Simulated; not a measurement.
Values are calculated unless marked as measured or tabulated.
Ionisation ladder of francium, from Fr I to Fr XXII. Each ion is in the ground configuration listed by NIST, and IE = E(next ion) - E(this ion). Level of theory: scalar-relativistic Kohn-Sham, PBE, spin-polarised, spherical densities, finite nucleus; open shells are filled with parallel spins first (spin-orbit coupling, left out, can overturn this in heavy ions); Fermi nuclear charge, rms radius 5.6951 fm (a radial shooting solver on a logarithmic mesh with Libxc functionals).

| species | configuration | IE, Delta-SCF (eV) | <r> HOMO (bohr) |
|---|---|---|---|
| Fr I | [Rn] 7s1 | ? | 5.45 |
| Fr II | [Rn] | 21.868 | 2.24 |
| Fr III | [Hg] 6p5 | 31.117 | 2.15 |
| Fr IV | [Hg] 6p4 | ? | 2.08 |
| Fr V | [Hg] 6p3 | 53.814 | 2.00 |
| Fr VI | [Hg] 6p2 | 64.662 | 1.95 |
| Fr VII | [Hg] 6p1 | 75.714 | 1.90 |
| Fr VIII | [Hg] | ? | 1.60 |
| Fr IX | [Xe] 4f14 5d10 6s1 | 123.82 | 1.57 |
| Fr X | [Xe] 4f14 5d10 | 181.90 | 0.997 |
| Fr XI | [Xe] 4f14 5d9 | 203.31 | 0.981 |
| Fr XII | [Xe] 4f14 5d8 | ? | 0.965 |
| Fr XIII | [Xe] 4f14 5d7 | 247.39 | 0.951 |
| Fr XIV | [Xe] 4f14 5d6 | 269.96 | 0.937 |
| Fr XV | [Xe] 4f14 5d5 | 299.70 | 0.923 |
| Fr XVI | [Xe] 4f14 5d4 | 323.76 | 0.911 |
| Fr XVII | [Xe] 4f14 5d3 | 348.16 | 0.899 |
| Fr XVIII | [Xe] 4f14 5d2 | 372.87 | 0.888 |
| Fr XIX | [Xe] 4f14 5d1 | 397.84 | 0.877 |
| Fr XX | [Xe] 4f14 | 524.90 | 0.780 |
| Fr XXI | [Kr] 4d10 4f14 5s2 5p5 | 552.91 | 0.773 |
| Fr XXII | [Kr] 4d10 4f14 5s2 5p4 | 580.98 | 0.766 |

Estimate the withheld Delta-SCF values.

Answer. Fr I: 4.150 eV (NIST 4.073); Fr IV: 40.764 eV (NIST 39); Fr VIII: 109.08 eV (NIST 106); Fr XII: 225.16 eV (NIST 222).

Time and hardware: 23 timed runs behind this took 0.27 to 3.9 s of wall time each (median 0.3 s), on one thread (processor not recorded).
